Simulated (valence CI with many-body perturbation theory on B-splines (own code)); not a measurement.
**Lv¹¹¹⁺: calculated level list**

Level of theory: valence CI with perturbative core correlation (CI+MBPT): three valence electrons over a frozen Dirac-Fock core [He], radial functions for each j: 11 s, 11 p, 10 d, 8 f, 5 g, 2 h, with the one-electron correlation potential Σ1 (screened to all orders), the two-electron term Σ2, the three-electron term Σ3, Breit, model QED; selected single and double excitations, second order for the rest, scaled by the run's own slope (own B-spline code, finite nucleus).

No measured spectrum was set against this ion. As an estimate, large intervals hold to a few tenths of a per cent, small ones and those within an open d or f shell to about a per cent. The start configuration was taken from a lighter ion of the sequence.

Levels 1 to 45 of 224, with energies above the lowest level, (2s^2 2p1/2) J=1/2. "Leading %" is the weight of the configuration and term that name the level; weights of strongly mixed levels are sums over their largest components and can fall short. In the jj column 3d3/2^4 stands for four electrons in 3d with j = 3/2. Lifetimes count E1, E2, E3, M1 and M2 decay at the calculated energies, and are blank where another channel may lead or the interval is too uncertain; long ones can be off by a factor of two.

| No. | Configuration | Term | J | E (× 10³ cm⁻¹) | Leading % | Leading jj | Lifetime | g |
| --- | --- | --- | --- | --- | --- | --- | --- | --- |
| 1 | 2s2 2p | 2P° | 1/2 | 0.00 | 100 | 2s^2 2p1/2 (100 %) |  | 0.508 |
| 2 | 2s 2p2 | 4P | 1/2 | 3633.3 | 45 | 2s 2p1/2^2 (100 %) | 35.7 ps | 1.864 |
| 3 | 2s2 2p | 2P° | 3/2 | 113160 | 98 | 2s^2 2p3/2 (98 %) | 28.3 fs | 1.239 |
| 4 | 2s 2p2 | 4P | 3/2 | 115080 | 89 | 2s 2p1/2 2p3/2 (100 %) | 41.9 fs | 1.554 |
| 5 | 2s 2p2 | 2D | 5/2 | 115310 | 66 | 2s 2p1/2 2p3/2 (100 %) | 1.37 ps | 1.217 |
| 6 | 2s 2p2 | 2D | 3/2 | 116660 | 60 | 2s 2p1/2 2p3/2 (100 %) | 512 as | 0.909 |
| 7 | 2s 2p2 | 2P | 1/2 | 116720 | 67 | 2s 2p1/2 2p3/2 (100 %) | 496 as | 1.274 |
| 8 | 2p3 | 2P° | 3/2 | 120290 | 49 | 2p1/2^2 2p3/2 (98 %) | 692 as | 1.242 |
| 9 | 2s 2p2 | 4P | 5/2 | 228640 | 66 | 2s 2p3/2^2 (100 %) | 2.02 fs | 1.359 |
| 10 | 2s 2p2 | 2S | 1/2 | 230410 | 67 | 2s 2p3/2^2 (100 %) | 645 as | 1.843 |
| 11 | 2s 2p2 | 2P | 3/2 | 230450 | 56 | 2s 2p3/2^2 (100 %) | 332 as | 1.117 |
| 12 | 2p3 | 4S° | 3/2 | 232520 | 56 | 2p1/2 2p3/2^2 (100 %) | 336 as | 1.386 |
| 13 | 2p3 | 2D° | 5/2 | 232580 | 100 | 2p1/2 2p3/2^2 (100 %) | 342 as | 1.093 |
| 14 | 2p3 | 2P° | 1/2 | 233610 | 100 | 2p1/2 2p3/2^2 (100 %) | 329 as | 0.507 |
| 15 | 2s2 3s | 2S | 1/2 | 279430 | 96 | 2s^2 3s (96 %) | 314 as | 1.936 |
| 16 | 2s2 3p | 2P° | 1/2 | 280440 | 90 | 2s^2 3p1/2 (90 %) | 3.11 fs | 0.632 |
| 17 | 2s 2p 3s | 4P° | 1/2 | 281210 | 86 | 2s 2p1/2 3s (97 %) | 334 as | 2.314 |
| 18 | 2s 2p 3s | 4P° | 3/2 | 281410 | 56 | 2s 2p1/2 3s (100 %) | 307 as | 1.434 |
| 19 | 2s 2p 3p | 4D | 1/2 | 281950 | 73 | 2s 2p1/2 3p1/2 (100 %) | 557 as | 0.170 |
| 20 | 2s 2p 3p | 4D | 3/2 | 282120 | 37 | 2s 2p1/2 3p1/2 (100 %) | 204 as | 0.988 |
| 21 | 2s 2p 3s | 2P° | 1/2 | 282200 | 94 | 2s 2p1/2 3s (95 %) | 361 as | 0.521 |
| 22 | 2s 2p 3p | 4P | 1/2 | 283300 | 43 | 2s 2p1/2 3p1/2 (98 %) | 307 as | 1.810 |
| 23 | 2p2 3s | 4P | 1/2 | 285570 | 43 | 2p1/2^2 3s (96 %) | 365 as | 1.940 |
| 24 | 2p2 3p | 2P° | 1/2 | 286150 | 48 | 2p1/2^2 3p1/2 (96 %) | 138 as | 0.602 |
| 25 | 2s2 3p | 2P° | 3/2 | 313910 | 97 | 2s^2 3p3/2 (97 %) | 2.67 fs | 1.292 |
| 26 | 2s2 3d | 2D | 3/2 | 314640 | 95 | 2s^2 3d3/2 (95 %) | 74.0 as | 0.760 |
| 27 | 2s 2p 3p | 4P | 3/2 | 315650 | 34 | 2s 2p1/2 3p3/2 (100 %) | 1.90 fs | 1.406 |
| 28 | 2s 2p 3p | 2D | 5/2 | 315880 | 44 | 2s 2p1/2 3p3/2 (100 %) | 3.40 fs | 1.248 |
| 29 | 2s 2p 3p | 2D | 3/2 | 316010 | 45 | 2s 2p1/2 3p3/2 (99 %) | 1.04 fs | 1.145 |
| 30 | 2s 2p 3p | 2P | 1/2 | 316060 | 44 | 2s 2p1/2 3p3/2 (100 %) | 485 as | 1.365 |
| 31 | 2s 2p 3d | 4F° | 3/2 | 316290 | 64 | 2s 2p1/2 3d3/2 (100 %) | 240 as | 0.592 |
| 32 | 2s 2p 3d | 2F° | 5/2 | 316510 | 40 | 2s 2p1/2 3d3/2 (100 %) | 475 as | 0.929 |
| 33 | 2s 2p 3d | 2P° | 3/2 | 316670 | 29 | 2s 2p1/2 3d3/2 (100 %) | 67.4 as | 1.039 |
| 34 | 2s 2p 3d | 4D° | 1/2 | 316740 | 51 | 2s 2p1/2 3d3/2 (100 %) | 60.9 as | 0.474 |
| 35 | 2p2 3p | 2P° | 3/2 | 319770 | 37 | 2p1/2^2 3p3/2 (96 %) | 836 as | 1.291 |
| 36 | 2p2 3d | 2D | 3/2 | 320330 | 44 | 2p1/2^2 3d3/2 (97 %) | 408 as | 0.757 |
| 37 | 2s2 3d | 2D | 5/2 | 321190 | 97 | 2s^2 3d5/2 (97 %) | 98.7 as | 1.162 |
| 38 | 2s 2p 3d | 4P° | 5/2 | 322830 | 34 | 2s 2p1/2 3d5/2 (100 %) | 98.6 as | 1.285 |
| 39 | 2s 2p 3d | 2F° | 7/2 | 323060 | 44 | 2s 2p1/2 3d5/2 (100 %) | 99.6 as | 1.167 |
| 40 | 2s 2p 3d | 2F° | 5/2 | 323210 | 44 | 2s 2p1/2 3d5/2 (100 %) | 97.2 as | 1.039 |
| 41 | 2s 2p 3d | 2P° | 3/2 | 323270 | 40 | 2s 2p1/2 3d5/2 (100 %) | 96.5 as | 1.151 |
| 42 | 2p2 3d | 2D | 5/2 | 326890 | 39 | 2p1/2^2 3d5/2 (97 %) | 97.8 as | 1.162 |
| 43 | 2p3 | 2P° | 3/2 | 346960 | 50 | 2p3/2^3 (100 %) | 224 as | 1.237 |
| 44 | 2s2 4s | 2S | 1/2 | 371800 | 97 | 2s^2 4s (97 %) | 492 as | 1.968 |
| 45 | 2s2 4p | 2P° | 1/2 | 372170 | 96 | 2s^2 4p1/2 (96 %) | 807 as | 0.634 |

The ionisation energy to 2s2 1S_0 of the next ion comes out as 59182 eV. All 224 levels together are meant to be complete up to 440040 × 10³ cm⁻¹.

Run time: the calculation behind this took 2.7 min on one thread of Intel Xeon Platinum 8259CL (Skylake/Cascade Lake). The host was shared with other jobs, which can slow a run.
